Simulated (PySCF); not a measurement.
Ga(H)(OH)2(PH3) (GaH₆O₂P), SMILES P.[OH][GaH][OH] (of its parts, which are bonded in the computed structure), neutral, multiplicity 1.

Geometry: PBE-D3(BJ)/def2-SVP. The structure was generated by enumeration; whether it is a known compound was not checked. One conformer was computed; it need not be the lowest.

Level of theory: B3LYP/def2-TZVP (PySCF).

Gas-phase values at a fixed geometry.

The total energy is -2420.46630 hartree. The highest occupied level is -7.57 eV, the lowest empty level is -0.40 eV and the orbital gap is 7.17 eV. The dipole moment is 2.86 D and the quadrupole, principal values (traceless, Buckingham form, about the centre of nuclear charge) is -8.10, 0.56, 7.54 D·Å. The mean static polarisability is 64.9 bohr³ (9.62 Å³). The polarisability, principal values is 59.2, 60.0, 75.5 bohr³.
